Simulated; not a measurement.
Species: Rn LXXXI. Configuration: [He] 2s2 2p2.

All-electron calculation, scalar-relativistic Kohn-Sham, r2SCAN, spin-polarised, spherical densities, finite nucleus; open shells are filled with parallel spins first (spin-orbit coupling, left out, can overturn this in heavy ions); meta-GGA in the generalised Kohn-Sham scheme; Fermi nuclear charge, rms radius 5.6915 fm. Program: a radial shooting solver on a logarithmic mesh with Libxc functionals.

Energy parts (hartree):
part                       energy
total                 -12085.5583
kinetic                14940.4313
electron-nucleus      -27340.2420
Hartree                  424.4081
exchange-correlation    -110.1558

Orbitals (lengths in bohr, moments of r in powers of bohr):
1s up: occ. 1; eigenvalue (hartree) -3987.442; <1/r> 109.4
1s down: occ. 1; eigenvalue (hartree) -3984.997; <1/r> 109.5
2s up: occ. 1; eigenvalue (hartree) -981.0681; <1/r> 26.62
2s down: occ. 1; eigenvalue (hartree) -977.0236; <1/r> 26.54
2p up: occ. 2; eigenvalue (hartree) -885.3091; <1/r> 22.95
2p down: occ. 0; eigenvalue (hartree) -880.5649; <1/r> 22.90
3s up: occ. 0; eigenvalue (hartree) -411.3066; <1/r> 10.98
3s down: occ. 0; eigenvalue (hartree) -408.5626; <1/r> 11.05
3p up: occ. 0; eigenvalue (hartree) -383.2798; <1/r> 9.921
3p down: occ. 0; eigenvalue (hartree) -380.3159; <1/r> 9.991
3d up: occ. 0; eigenvalue (hartree) -366.4390; <1/r> 9.375
3d down: occ. 0; eigenvalue (hartree) -363.9424; <1/r> 9.399

The highest occupied level is 2p up at -24090 eV. The electron density at the nucleus is 3.983e+06 e/bohr^3 (large components only). Spin moment in Bohr magnetons: 2. For comparison, the ionisation energy in NIST's Atomic Spectra Database is 26310 eV (theoretical). In exact Kohn-Sham theory the highest level is minus the ionisation energy, but local and semilocal functionals leave it too shallow, through self-interaction and a potential that decays too fast; potentials with the right tail come closer. The spin density at the nucleus is -308 e/bohr^3 (1s -1940, 2s 1632).

The run behind this took 0.1 s (wall time) on one thread (processor not recorded).
